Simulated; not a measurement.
Initial-state core-level shifts of the nobelium ion No+ when its valence configuration changes from [Rn] 5f14 7s1. Method: scalar-relativistic Kohn-Sham, r2SCAN, spin-polarised, spherical densities, finite nucleus; open shells are filled with parallel spins first (spin-orbit coupling, left out, can overturn this in heavy ions); meta-GGA in the generalised Kohn-Sham scheme; Fermi nuclear charge, rms radius 5.9 fm (estimated from 0.836 A^(1/3) + 0.57 fm); computed with a radial shooting solver on a logarithmic mesh with Libxc functionals. Shifts are changes of the shell-averaged eigenvalues in eV (positive: less bound); the change of the density at the nucleus, which sets a Mossbauer isomer shift, is in e/bohr^3, on a base of 1.636e+07.

valence                3d       4p       5p       5d  density at nucleus
5f13 6d1 7s1       -6.499   -6.479   -6.271   -6.022                +259
5f13 7s1 7p1       -9.585   -9.563   -9.377   -9.155                +272
5f14 6d1           +0.726   +0.727   +0.746   +0.771                -378
5f13.5 6d0.5 7s1   -3.244   -3.237   -3.147   -3.031                +124
5f12 7s1 7p2      -19.719  -19.635  -19.129  -18.611                +608
5f13 7s2           -7.941   -7.917   -7.723   -7.500                +727
5f12 6d1 7p2      -18.140  -18.067  -17.556  -17.012                 +53
5f12 6d2 7s1      -13.088  -13.018  -12.491  -11.931                +548
5f13.5 7s1 7p0.5   -4.721   -4.714   -4.638   -4.536                +124

Time and hardware: 10 timed runs behind this needed 0.31 to 0.34 s of wall time each (median 0.33 s), on one thread (processor not recorded).
